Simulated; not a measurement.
# Ligand exchange: GeH2(CH3)Br + Sn(CH3)(SH) → GeH2(CH3)(SH) + Sn(CH3)Br

Species: GeH2(CH3)Br, singlet; Sn(CH3)(SH), singlet; GeH2(CH3)(SH), singlet; Sn(CH3)Br, singlet. The partners trade Br for SH: Ge–Br and Sn–SH bonds give way to Ge–SH and Sn–Br.

Shapes, held fixed at every level: PBE0-D4/def2-TZVP. Flexible molecules stand in one conformer, not always the lowest. Programs: an electronic-structure code. The zero-point and thermal change to 298 K, harmonic and unscaled (PBE0-D4/def2-TZVP), is -0.3 kJ/mol.

(1) Estimate ΔH(298 K) of this reaction.

## Answers

(1) The highest level, CCSD(T)/def2-TZVPP, gives ΔH(298 K) = -3.4 kJ/mol; the levels span -8.2 to -1.6. That is about zero within the method's error. The column of differences is taken from that level and isn't an error. No measured value is set beside it here. For atoms past krypton def2 sets carry core potentials with scalar relativity. Relativity is left out for Br, Ge. Outer-core shells of Br, Ge, Sn are correlated in most correlated rows, in sets that cover them unevenly. Core time is wall time times threads, on shared x86 and Arm servers, and rough.

| level | kind | ΔH(298 K) (kJ/mol) | less CCSD(T)/def2-TZVPP | core time (sum over the molecules) |
| --- | --- | --- | --- | --- |
| SPW92/def2-TZVPP | LDA | -1.6 | +1.8 | 8.4 s |
| r2SCAN-D4/def2-TZVPP | meta-GGA | -4.5 | -1.1 | 32 s |
| r2SCAN0-D4/def2-TZVPP | global hybrid | -5.7 | -2.3 | 35 s |
| wB97X-V/def2-TZVPP | range-separated hybrid | -7.2 | -3.8 | 54 s |
| MP2/def2-SVP | perturbation theory | -7.5 | -4.1 | – |
| CCSD/def2-SVP | coupled cluster or CI | -8.2 | -4.8 | – |
| CCSD(T)/def2-TZVPP | coupled cluster or CI | -3.4 | 0.0 | 6.9 min |

Time and hardware: 28 timed runs behind this (inputs of 6 to 9 atoms) took 0.7 to 91 s of wall time each (median 4 s), on 2 to 4 threads of AMD EPYC 7R13 or Arm Neoverse V2 (where recorded), plus one NVIDIA H100 GPU for one of the runs. Among them: r2SCAN-D4/def2-TZVPP single point (4 runs), 2.3 to 4 s each on 2 to 4 threads; PBE0-D4/def2-TZVP vibrational analysis (4 runs), 50 to 91 s each on 2 to 4 threads. Each time covers all that its run computed. Some hosts and some GPUs were shared with other jobs. The program was a development build.
